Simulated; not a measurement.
The nobelium ion No2+, 100 electrons, occupied as [Xe] 4f14 5d10 5f14 6s1 6p6 7p1 (not the ground configuration). Method: scalar-relativistic Kohn-Sham, PBE, spin-polarised, spherical densities, finite nucleus; open shells are filled with parallel spins first (spin-orbit coupling, left out, can overturn this in heavy ions); Fermi nuclear charge, rms radius 5.9 fm (estimated from 0.836 A^(1/3) + 0.57 fm); computed with a radial shooting solver on a logarithmic mesh with Libxc functionals.

Local quantities along the radius. ELF = 1/(1 + alpha^2) is the electron localisation function; alpha = (tau - tau_W)/tau_unif compares the Pauli kinetic energy density with that of the uniform gas (summed over spins). tau is taken from the large components.

```
   r/bohr * ELF (the largest magnitude, 0.999, reaches the edge; | marks zero)
 0.001299 |                                                      *
  0.00179 |                                                      *
 0.002464 |                                                      *
 0.003394 |                                                      *
 0.004674 |                                                     *
 0.006488 |                                                   *
 0.008935 |                                           *
   0.0123 |                         *
  0.01695 |                  *
  0.02334 |                            *
  0.03214 |                                        *
  0.04461 |                                   *
  0.06143 |                   *
   0.0846 |                             *
   0.1165 |                                     *
   0.1604 |                  *
   0.2227 |                               *
   0.3067 |                                    *
   0.4224 |               *
   0.5817 |                                *
   0.8011 |                              *
    1.112 |                       *
    1.531 |                         *
    2.109 |            *
    2.904 | *
        4 |                 *
    5.552 |              *
    7.646 |*
    10.53 *
```

On this mesh the ELF has minima near r = 0.017, 0.061, 0.16, 0.42, 1.1, 2.9 bohr, which separate the shells, and maxima near 0.032 (0.74), 0.12 (0.69), 0.26 (0.70), 0.68 (0.64), 1.5 (0.48), 4.7 (0.40).

Self-consistent cycle (total energy in hartree, residual of the potential): 1: -36514.28116, 2e+01; 2: -36537.21369, 1e+01; 3: -36539.11017, 2e+00; 4: -36538.06916, 1e+00; 5: -36538.29879, 2e-01; 6: -36538.32773, 5e-02; 7: -36538.32984, 8e-03; 8: -36538.32988, 5e-03; 9: -36538.32990, 7e-04; 10: -36538.32990, 3e-04; 11: -36538.32990, 5e-05; 12: -36538.32990, 8e-06; 13: -36538.32990, 5e-08; 14: -36538.32990, 3e-08; 15: -36538.32990, 6e-09.

The calculation behind this took 0.47 s (wall time) on one thread (processor not recorded).
